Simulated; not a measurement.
The numbers below are computed, except where a source is named.
The protactinium ion Pa22+, 69 electrons, occupied as [Xe] 4f14 5d1.

Code: a radial shooting solver on a logarithmic mesh with Libxc functionals. Model: scalar-relativistic Kohn-Sham, SCAN, spin-polarised, spherical densities, finite nucleus; open shells are filled with parallel spins first (spin-orbit coupling, left out, can overturn this in heavy ions); meta-GGA in the generalised Kohn-Sham scheme; Fermi nuclear charge, rms radius 5.6995 fm.

Energy parts (eV):
total: -735211.34
kinetic: 860593.76
electron-nucleus: -1821970.60
Hartree: 238261.69
exchange-correlation: -12096.20

Orbitals (lengths in bohr, moments of r in powers of bohr; <r^-3> diverges for s and p1/2):
orbital  occ.  eigenvalue (eV)  <r^-3>
1s up       1        -113527.7       -
1s down     1        -113527.7       -
2s up       1        -21592.83       -
2s down     1        -21592.62       -
2p up       3        -18097.05   45380
2p down     3        -18096.84   45380
3s up       1        -5821.183       -
3s down     1        -5821.093       -
3p up       3        -4843.249   10990
3p down     3        -4843.132   10990
3d up       5        -3977.507    1231
3d down     5        -3977.302    1231
4s up       1        -1844.655       -
4s down     1        -1844.315       -
4p up       3        -1522.253    2898
4p down     3        -1521.918    2898
4d up       5        -1191.297   297.6
4d down     5        -1190.874   297.7
4f up       7        -840.6493   66.83
4f down     7        -840.1795   66.89
5s up       1        -757.5909       -
5s down     1        -755.6451       -
5p up       3        -649.2787   795.1
5p down     3        -647.1460   797.0
5d up       1        -528.1804   78.26

The highest occupied level is 5d up at -528.18 eV. The density falls to 0.001 e/bohr^3 at r = 1.66 bohr. Spin moment in Bohr magnetons: 1. The electron density at the nucleus is 6.295e+06 e/bohr^3 (large components only). For comparison, the ionisation energy in NIST's Atomic Spectra Database is 546 eV (theoretical). In exact Kohn-Sham theory the highest level is minus the ionisation energy, but local and semilocal functionals leave it too shallow, through self-interaction and a potential that decays too fast; potentials with the right tail come closer. Summed over all electrons, <r^2> = 10.12 bohr^2, which gives a Langevin (diamagnetic) susceptibility term of -8.02 x 10^-6 cm^3/mol. The spin density at the nucleus is -9.10 e/bohr^3 (1s -1.09, 2s -1.67, 3s -0.10, 4s 8.33, 5s -14.58).

Empty levels of this run are not shown, since the potential may be unsettled where no density lies.

Time and hardware: the run behind this took 0.23 s (wall time) on one thread (processor not recorded).
